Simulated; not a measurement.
Species: the lanthanum ion La3+. Configuration: [Xe]. Method: Dirac Kohn-Sham, PBE, spin-unpolarised, spherical densities, finite nucleus; Fermi nuclear charge, rms radius 4.855 fm; computed with a radial shooting solver on a logarithmic mesh with Libxc functionals.

X-ray form factor f0, the Fourier transform of the density (f0(0) = 54):

sin(theta)/lambda (1/angstrom),f0 (electrons)
0.05,53.299
0.1,51.350
0.15,48.551
0.2,45.373
0.25,42.205
0.3,39.281
0.4,34.391
0.5,30.503
0.6,27.225
0.8,22.043
1,18.565
1.25,15.727
1.5,13.477
2,9.550

Timing: the calculation behind this needed 0.16 s of wall time on one thread (processor not recorded).
